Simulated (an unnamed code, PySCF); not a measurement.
CH5Ge2N, SMILES [CH]1=[N][GeH2][GeH2]1. Atoms are numbered in the order given.

```xyz
9

C     -1.5731     0.4924     0.0000
N     -1.5760    -0.7853     0.0000
Ge     0.2902    -1.2641     0.0000
Ge     0.3192     1.2034     0.0000
H     -2.5241     1.0606     0.0000
H      0.6581    -2.0791    -1.2602
H      0.6581    -2.0791     1.2602
H      0.7662     1.9986    -1.2525
H      0.7662     1.9986     1.2525
```

Geometry: B3LYP-D3(BJ)/def2-SVP. The structure was generated by enumeration, and PubChem lists no compound with its InChIKey, so it may never have been made.

Two levels are set side by side: PBE-D3(BJ)/def2-SVP (unnamed code) and B3LYP-D3(BJ)/def2-SVP (unnamed code). Each level has its own optimised geometry; the coordinates shown are those of the second. Frequencies come from the Hessian of PySCF at each geometry. Differences are taken from unrounded values.

```json
[
 {"quantity": "mean bond length (Å)", "B3LYP-D3(BJ)": "1.666", "PBE-D3(BJ)": "1.674", "PBE-D3(BJ) minus B3LYP-D3(BJ)": "0.008"},
 {"quantity": "bond C1–N2 (Å)", "B3LYP-D3(BJ)": "1.278", "PBE-D3(BJ)": "1.287", "PBE-D3(BJ) minus B3LYP-D3(BJ)": "0.009"},
 {"quantity": "bond C1–Ge4 (Å)", "B3LYP-D3(BJ)": "2.022", "PBE-D3(BJ)": "2.025", "PBE-D3(BJ) minus B3LYP-D3(BJ)": "0.004"},
 {"quantity": "bond N2–Ge3 (Å)", "B3LYP-D3(BJ)": "1.927", "PBE-D3(BJ)": "1.938", "PBE-D3(BJ) minus B3LYP-D3(BJ)": "0.011"},
 {"quantity": "bond Ge3–Ge4 (Å)", "B3LYP-D3(BJ)": "2.468", "PBE-D3(BJ)": "2.467", "PBE-D3(BJ) minus B3LYP-D3(BJ)": "0.000"},
 {"quantity": "bond C1–H5 (Å)", "B3LYP-D3(BJ)": "1.108", "PBE-D3(BJ)": "1.117", "PBE-D3(BJ) minus B3LYP-D3(BJ)": "0.009"},
 {"quantity": "bond Ge3–H6 (Å)", "B3LYP-D3(BJ)": "1.545", "PBE-D3(BJ)": "1.555", "PBE-D3(BJ) minus B3LYP-D3(BJ)": "0.010"},
 {"quantity": "bond Ge3–H7 (Å)", "B3LYP-D3(BJ)": "1.545", "PBE-D3(BJ)": "1.555", "PBE-D3(BJ) minus B3LYP-D3(BJ)": "0.010"},
 {"quantity": "bond Ge4–H8 (Å)", "B3LYP-D3(BJ)": "1.549", "PBE-D3(BJ)": "1.560", "PBE-D3(BJ) minus B3LYP-D3(BJ)": "0.011"},
 {"quantity": "bond Ge4–H9 (Å)", "B3LYP-D3(BJ)": "1.549", "PBE-D3(BJ)": "1.560", "PBE-D3(BJ) minus B3LYP-D3(BJ)": "0.011"},
 {"quantity": "highest harmonic wavenumber (cm⁻¹)", "B3LYP-D3(BJ)": "3015", "PBE-D3(BJ)": "2947", "PBE-D3(BJ) minus B3LYP-D3(BJ)": "-68"},
 {"quantity": "mean harmonic wavenumber (cm⁻¹)", "B3LYP-D3(BJ)": "1054", "PBE-D3(BJ)": "1020", "PBE-D3(BJ) minus B3LYP-D3(BJ)": "-34"},
 {"quantity": "zero-point energy (kcal/mol)", "B3LYP-D3(BJ)": "31.63", "PBE-D3(BJ)": "30.61", "PBE-D3(BJ) minus B3LYP-D3(BJ)": "-1.02"}
]
```

GGA bonds tend to be longer and softer than those of functionals with exact exchange. Differences between two approximate levels are no errors against the true value.
